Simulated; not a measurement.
Reactions of BClF$_{3}$HSi, SMILES `F[Si](F)(F)BCl`.

Program: an electronic-structure code. Geometries: PBE0-D4/def2-TZVP. ΔE: electronic, gas phase. CBS: MP2 limit from def2 TZ/QZ plus the TZ coupled-cluster correction, frozen cores. This one scheme is used for every species. Functionals use def2-TZVPP. B3LYP here is the variant with VWN-RPA as its local correlation; programs differ in this. For Ge, Se outer-core shells are correlated without core-valence functions, which leaves a few kJ/mol of doubt a bond. Scalar relativity is left out up to krypton. Each species was taken in one conformer, which may not be the lowest.

```json
{"reaction": "`F[Si](F)(F)BCl` + `[SiH3][SiH3]` → `[SiH3][SiH2]BCl` + `F[SiH](F)F`", "MP2/CBS(def2) (kcal/mol)": "-4.8", "r2SCAN-D4 (kcal/mol)": "-3.9", "B3LYP-D4 (kcal/mol)": "-2.7", "PBE-D4 (kcal/mol)": "-3.3", "CCSD(T)/CBS(def2) (kcal/mol)": "-4.0"}
{"reaction": "`F[Si](F)(F)BCl` + `C[Se]B(F)F` → `C[Se]BCl` + `FB(F)[Si](F)(F)F`", "MP2/CBS(def2) (kcal/mol)": "-5.4", "r2SCAN-D4 (kcal/mol)": "-4.4", "B3LYP-D4 (kcal/mol)": "-4.2", "PBE-D4 (kcal/mol)": "-5.3", "CCSD(T)/CBS(def2) (kcal/mol)": "-4.6"}
{"reaction": "`F[Si](F)(F)BCl` + `CC(=O)O` → `CC(=O)OBCl` + `F[SiH](F)F`", "MP2/CBS(def2) (kcal/mol)": "-33.4", "r2SCAN-D4 (kcal/mol)": "-31.2", "B3LYP-D4 (kcal/mol)": "-31.2", "PBE-D4 (kcal/mol)": "-27.7", "CCSD(T)/CBS(def2) (kcal/mol)": "-31.9"}
{"reaction": "`F[Si](F)(F)BCl` + NH₃ → `NBCl` + `F[SiH](F)F`", "MP2/CBS(def2) (kcal/mol)": "-41.4", "r2SCAN-D4 (kcal/mol)": "-40.0", "B3LYP-D4 (kcal/mol)": "-39.4", "PBE-D4 (kcal/mol)": "-37.4", "CCSD(T)/CBS(def2) (kcal/mol)": "-39.4"}
{"reaction": "`F[Si](F)(F)BCl` + `CBNC` → `CNBCl` + `CB[Si](F)(F)F`", "MP2/CBS(def2) (kcal/mol)": "-1.4", "r2SCAN-D4 (kcal/mol)": "-1.7", "B3LYP-D4 (kcal/mol)": "-1.3", "PBE-D4 (kcal/mol)": "-1.0", "CCSD(T)/CBS(def2) (kcal/mol)": "-1.1"}
{"reaction": "`F[Si](F)(F)BCl` + `[CH3][Ge]([CH3])([F])[F]` → `CB[Si](F)(F)F` + `[CH3][Ge]([F])([F])[Cl]`", "MP2/CBS(def2) (kcal/mol)": "3.1", "r2SCAN-D4 (kcal/mol)": "1.1", "B3LYP-D4 (kcal/mol)": "1.4", "PBE-D4 (kcal/mol)": "2.0", "CCSD(T)/CBS(def2) (kcal/mol)": "3.0"}
{"reaction": "`F[Si](F)(F)BCl` + `CNCO` → `OCNBCl` + `C[Si](F)(F)F`", "MP2/CBS(def2) (kcal/mol)": "-63.2", "r2SCAN-D4 (kcal/mol)": "-61.7", "B3LYP-D4 (kcal/mol)": "-60.0", "PBE-D4 (kcal/mol)": "-58.2", "CCSD(T)/CBS(def2) (kcal/mol)": "-60.6"}
{"reaction": "`F[Si](F)(F)BCl` + `C[SiH](O)[SiH3]` → `B[Si](F)(F)F` + `O[SiH]([SiH3])CCl`", "MP2/CBS(def2) (kcal/mol)": "40.5", "r2SCAN-D4 (kcal/mol)": "41.6", "B3LYP-D4 (kcal/mol)": "39.9", "PBE-D4 (kcal/mol)": "41.2", "CCSD(T)/CBS(def2) (kcal/mol)": "39.6"}
{"reaction": "`F[Si](F)(F)BCl` + `N[SiH](O)O` → `O[SiH](O)N[Si](F)(F)F` + `BCl`", "MP2/CBS(def2) (kcal/mol)": "-28.3", "r2SCAN-D4 (kcal/mol)": "-27.0", "B3LYP-D4 (kcal/mol)": "-26.6", "PBE-D4 (kcal/mol)": "-22.4", "CCSD(T)/CBS(def2) (kcal/mol)": "-27.1"}
{"reaction": "`F[Si](F)(F)BCl` + CH₄ → `CB[Si](F)(F)F` + HCl", "MP2/CBS(def2) (kcal/mol)": "22.1", "r2SCAN-D4 (kcal/mol)": "21.8", "B3LYP-D4 (kcal/mol)": "21.6", "PBE-D4 (kcal/mol)": "21.5", "CCSD(T)/CBS(def2) (kcal/mol)": "21.3"}
```

Largest T1 diagnostic: 0.015, for `CC(=O)O`.

Wall times of runs on species here (2 to 12 atoms): PBE-D4/def2-TZVPP single point (27 runs), 0.25 to 3.9 s each on 2 to 4 threads, plus one NVIDIA H100 GPU for one of the runs; PBE0-D4/def2-TZVPP single point (27 runs), 0.2 to 7.5 s each on 2 to 4 threads, plus one NVIDIA H100 GPU for one of the runs; B3LYP-D4/def2-TZVPP single point (27 runs), 0.25 to 40 s each on 2 to 4 threads, plus one NVIDIA H100 GPU for one of the runs; PBE0-D4/def2-TZVP relaxation (27 runs), 0.65 s to 2.1 min each on 2 to 4 threads, plus one NVIDIA H100 GPU for one of the runs; CCSD(T)/def2-TZVPP single point (27 runs), 0.25 s to 7.3 min each on 2 to 4 threads, plus one NVIDIA H100 GPU for 2 of the runs; PBE0-D4/def2-TZVP vibrational analysis (25 runs), 1.5 s to 4.2 min each on 2 to 4 threads, plus one NVIDIA H100 GPU for one of the runs. They ran on various AMD EPYC, Arm Neoverse and Intel Xeon processors (where recorded). Some hosts and some GPUs were shared with other jobs. The program was a development build.
